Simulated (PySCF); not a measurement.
# Ionisation energy of Fr⁷²⁺ by level of theory

Fr⁷²⁺ [Ne] 3s2 3p3 (4S) → Fr⁷³⁺ [Ne] 3s2 3p2 (3P), as a difference of total energies. All numbers are calculated (PySCF 2.14, the spin-free X2C one-electron Hamiltonian (Gaussian nucleus), in an even-tempered Gaussian basis (19 s from 24 bohr⁻², ratio 2.2; 14 p from 31 bohr⁻², ratio 2.2; 5 d from 120 bohr⁻², ratio 2.4; 4 f from 180 bohr⁻², ratio 2.4; 4 g from 270 bohr⁻², ratio 2.4)). Correlated levels: outer shells: 1s2 frozen; virtual orbitals above 40 to 60 times the deepest correlated orbital energy dropped. The calculations carry no spin-orbit coupling.

| method | ionisation energy (eV) |
| --- | --- |
| UHF | 9219.6 |
| LDA | 9218.2 |
| PBE | 9219.8 |
| PBE0 | 9220.1 |
| r2SCAN | 9221.9 |
| M06-L | 9220.9 |
| B2PLYP | 9220.6 |
| MP2 (outer shells) | 9220.4 |
| SCS-MP2 (outer shells) | 9220.1 |

Spin-orbit coupling is strong in these open shells (close to jj coupling). The scalar numbers leave it out and a first-order estimate fails, so it can dominate the gap to the real levels.

The ground level that NIST lists for one species does not belong to the high-spin term computed here, so part of any gap is the choice of state.

Breit and QED terms and the two-electron picture change are absent.

For comparison: 8950 ± 70 eV (theoretical estimate listed by NIST; NIST Atomic Spectra Database, ionization energies).
